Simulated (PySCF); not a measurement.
**C₆ coefficients of unlike pairs at B97-3**

Calculated with PySCF 2.14 from the dipole response of each species, C₆(A,B) = (3/π) ∫ α_A(iu) α_B(iu) du, in atomic units, from isotropic polarisabilities. For ions this is the dispersion term alone; charge-induced terms of lower order in 1/R come first.

```tsv
species	configuration	basis	relativity	α (bohr³)	C₆ (like pair)
Ne⁺	[He] 2s2 2p5 (2P)	def2-QZVPPD (8s5p4d2f1g)	none	1.325	2.298
Rn	[Rn] (1S)	x2c-TZVPPall with one added diffuse shell each of s, p, d, f type (12s8p7d4f)	spin-free X2C	34.28	425.1
Pt⁺	[Xe] 4f14 5d9 (2D)	aug-cc-pVTZ-PP with ECP60MDF (6s6p5d3f2g)	core potential	15.66	117.3
Te	[Kr] 4d10 5s2 5p4 (3P)	def2-QZVPPD with the def2 core potential (28 electrons) (8s7p5d4f1g)	core potential	39.76	438.3
```

(1) Estimate C₆ for Pt⁺ with Ne⁺.

No spin-orbit coupling is included.

The other pairs:

```json
{"pair": "Te, Rn", "C₆": "428.7"}
{"pair": "Rn, Ne⁺", "C₆": "26.77"}
{"pair": "Te, Pt⁺", "C₆": "217.9"}
{"pair": "Pt⁺, Rn", "C₆": "219.9"}
{"pair": "Te, Ne⁺", "C₆": "25.49"}
```

Answers

(1) The integral gives 15.28. The combination rule 2 C_A C_B / (C_A α_B/α_A + C_B α_A/α_B) gives 14.53 and the geometric mean 16.41.
